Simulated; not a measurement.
Ra4+, configuration [Hg] 6p4.

Calculated with a radial shooting solver on a logarithmic mesh with Libxc functionals: scalar-relativistic Kohn-Sham, PBEsol, spin-unpolarised, spherical densities, point nucleus.

Energy parts (eV):
| part | energy |
|---|---|
| total | -679320.18 |
| kinetic | 785961.64 |
| electron-nucleus | -1706233.83 |
| Hartree | 252620.87 |
| exchange-correlation | -11668.86 |

Orbitals (lengths in bohr, moments of r in powers of bohr; r(90%) holds 90 % of the orbital's charge):
orbital  occ.  eigenvalue (eV)  r(90%)   <1/r>
1s          2        -104248.0  0.0268   113.8
2s          2        -19189.56  0.0954   26.77
2p          6        -16168.75  0.0922   22.83
3s          2        -4788.328   0.232   9.892
3p          6        -3940.169   0.241   8.771
3d         10        -3155.423   0.226   8.180
4s          2        -1202.870   0.492   4.297
4p          6        -925.4669   0.533   3.815
4d         10        -629.8627   0.570   3.443
4f         14        -310.2903   0.605   3.087
5s          2        -279.9053    1.03   1.895
5p          6        -196.9282    1.18   1.636
5d         10        -106.2873    1.45   1.328
6s          2         -70.1913    2.29  0.8062
6p          4         -50.0108    2.75  0.6639

The highest occupied level is 6p at -50.011 eV. The density falls to 0.001 e/bohr^3 at r = 3.55 bohr.

Time and hardware: the run behind this needed 0.22 s (wall time) on one thread (processor not recorded).
